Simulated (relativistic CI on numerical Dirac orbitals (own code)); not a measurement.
Cf⁴³⁺: computed level list

Method of calculation: Dirac-Coulomb-Breit CI, orbitals from a KLI potential per configuration, model QED, unscaled Slater integrals (own radial code, finite nucleus).

Configuration list (outside the closed core [Ar] 3d10): 4s2 4p6 4d10 4f9, 4s2 4p6 4d9 4f10, 4s2 4p6 4d10 4f8 5s, 4s2 4p6 4d8 4f11, 4s2 4p5 4d10 4f10, 4s2 4p6 4d10 4f7 5s2, 4s2 4p6 4d10 4f8 5p, 4s2 4p6 4d10 4f8 5d, 4s 4p6 4d10 4f10, 4p6 4d10 4f11, 4s 4p5 4d10 4f11, 4p6 4d10 4f9 5s2. Levels of other configurations are missing.

The lowest level is 4s2 4p6 4d10 4f9 4I°_15/2, with 38 % of that term; Hund's rules for 4s2 4p6 4d10 4f9 give 6H° with J = 15/2, of which the calculation keeps J, while another term leads.

```
No.     Configuration  Term     J   E (eV)   %  Landé g  jj configuration (%)
  1  4s2 4p6 4d10 4f9   4I°  15/2   0.0000  38    1.201          4f7/2^3 (92)
  2  4s2 4p6 4d10 4f9   4F°   9/2   4.0099  38    1.210          4f7/2^3 (93)
  3  4s2 4p6 4d10 4f9   4G°  11/2   5.4909  41    1.217          4f7/2^3 (88)
  4  4s2 4p6 4d10 4f9   2P°   3/2   7.5068  27    1.179          4f7/2^3 (95)
  5  4s2 4p6 4d10 4f9   2D°   5/2  12.4579  28    1.119          4f7/2^3 (86)
  6  4s2 4p6 4d10 4f9   2F°   7/2  14.0291  30    1.176          4f7/2^3 (73)
  7  4s2 4p6 4d10 4f9   6H°  13/2  15.5729  60    1.199  4f5/2^5 4f7/2^4 (92)
  8  4s2 4p6 4d10 4f9   6H°  15/2  17.4269  38    1.113  4f5/2^5 4f7/2^4 (88)
  9  4s2 4p6 4d10 4f9   6F°  11/2  18.4076  42    1.297  4f5/2^5 4f7/2^4 (90)
 10  4s2 4p6 4d10 4f9   4F°   7/2  19.1254  33    1.128  4f5/2^5 4f7/2^4 (95)
 11  4s2 4p6 4d10 4f9   6F°   9/2  19.4415  27    1.163  4f5/2^5 4f7/2^4 (91)
 12  4s2 4p6 4d10 4f9   4K°  17/2  21.2084  47    1.102  4f5/2^5 4f7/2^4 (99)
 13  4s2 4p6 4d10 4f9   4D°   1/2  21.4032  52    0.191  4f5/2^5 4f7/2^4 (96)
 14  4s2 4p6 4d10 4f9   4D°   5/2  21.9693  40    1.289  4f5/2^5 4f7/2^4 (92)
 15  4s2 4p6 4d10 4f9   4M°  21/2  22.0877  58    1.090  4f5/2^5 4f7/2^4 (97)
 16  4s2 4p6 4d10 4f9   4L°  19/2  22.3191  50    1.095  4f5/2^5 4f7/2^4 (98)
 17  4s2 4p6 4d10 4f9   4H°  13/2  24.4236  32    1.083  4f5/2^5 4f7/2^4 (94)
 18  4s2 4p6 4d10 4f9   2I°  11/2  24.9290  24    1.070  4f5/2^5 4f7/2^4 (86)
 19  4s2 4p6 4d10 4f9   4G°   5/2  25.1326  25    1.060  4f5/2^5 4f7/2^4 (86)
 20  4s2 4p6 4d10 4f9   2H°   9/2  25.1447  26    1.055  4f5/2^5 4f7/2^4 (88)
 21  4s2 4p6 4d10 4f9   4P°   3/2  26.1584  33    1.406  4f5/2^5 4f7/2^4 (95)
 22  4s2 4p6 4d10 4f9   2K°  15/2  26.9184  39    1.057  4f5/2^5 4f7/2^4 (96)
 23  4s2 4p6 4d10 4f9   6P°   7/2  27.1847  28    1.313  4f5/2^5 4f7/2^4 (79)
 24  4s2 4p6 4d10 4f9   2H°   9/2  27.5632  36    0.981  4f5/2^5 4f7/2^4 (95)
 25  4s2 4p6 4d10 4f9   4F°   3/2  28.3488  36    0.796  4f5/2^5 4f7/2^4 (92)
 26  4s2 4p6 4d10 4f9   2F°   5/2  28.6121  32    0.937  4f5/2^5 4f7/2^4 (94)
 27  4s2 4p6 4d10 4f9   4G°   7/2  28.7655  32    1.038  4f5/2^5 4f7/2^4 (89)
 28  4s2 4p6 4d10 4f9   2H°  11/2  29.2956  26    1.085  4f5/2^5 4f7/2^4 (80)
 29  4s2 4p6 4d10 4f9   2I°  13/2  30.5723  43    1.047  4f5/2^5 4f7/2^4 (93)
 30  4s2 4p6 4d10 4f9   2L°  17/2  33.1081  43    1.056  4f5/2^5 4f7/2^4 (80)
 31  4s2 4p6 4d10 4f9   6H°  11/2  33.5298  34    1.146  4f5/2^4 4f7/2^5 (65)
 32  4s2 4p6 4d10 4f9   2G°   7/2  34.7068  32    1.002  4f5/2^5 4f7/2^4 (68)
 33  4s2 4p6 4d10 4f9   4I°  13/2  34.8576  33    1.044  4f5/2^5 4f7/2^4 (80)
 34  4s2 4p6 4d10 4f9   6F°   9/2  35.1625  33    1.241  4f5/2^4 4f7/2^5 (89)
 35  4s2 4p6 4d10 4f9   4H°  11/2  35.2522  24    1.103  4f5/2^5 4f7/2^4 (61)
 36  4s2 4p6 4d10 4f9   4G°   9/2  35.3797  34    1.105  4f5/2^5 4f7/2^4 (81)
 37  4s2 4p6 4d10 4f9   4F°   5/2  36.1783  26    1.213  4f5/2^4 4f7/2^5 (60)
 38  4s2 4p6 4d10 4f9   4M°  15/2  36.2234  19    1.049  4f5/2^4 4f7/2^5 (68)
 39  4s2 4p6 4d10 4f9   2H°   9/2  37.0061  40    0.984  4f5/2^5 4f7/2^4 (82)
 40  4s2 4p6 4d10 4f9   2F°   7/2  37.0109  36    1.112  4f5/2^4 4f7/2^5 (81)
 41  4s2 4p6 4d10 4f9   6F°   3/2  37.3300  50    1.076  4f5/2^4 4f7/2^5 (78)
 42  4s2 4p6 4d10 4f9   2K°  15/2  37.4464  31    1.078  4f5/2^5 4f7/2^4 (54)
 43  4s2 4p6 4d10 4f9   4F°   7/2  37.5057  26    1.168  4f5/2^5 4f7/2^4 (71)
 44  4s2 4p6 4d10 4f9   6H°  13/2  37.8228  25    1.111  4f5/2^4 4f7/2^5 (79)
 45  4s2 4p6 4d10 4f9   2F°   5/2  38.2163  33    0.960  4f5/2^5 4f7/2^4 (60)
```

Energies count from the lowest computed level; ° marks odd parity. Filled j subshells are mostly left out of the jj labels.

The mean weight of the leading LS term, summed over parents, in these 45 levels is 35 %, and that of the leading jj configuration (from the same eigenvectors) 84 %, so jj coupling describes them better and the LS labels are nominal.

At this charge energies of transitions that change n are usually good to better than 1 %, and those within a shell (Δn = 0) to a few per cent.

LS names give the leading component of a level, which can be under half, so a name can repeat, a term be missing and a line seem to break the LS rules.

Timing: the calculation behind this took 9.6 s of wall time on one thread (processor not recorded).
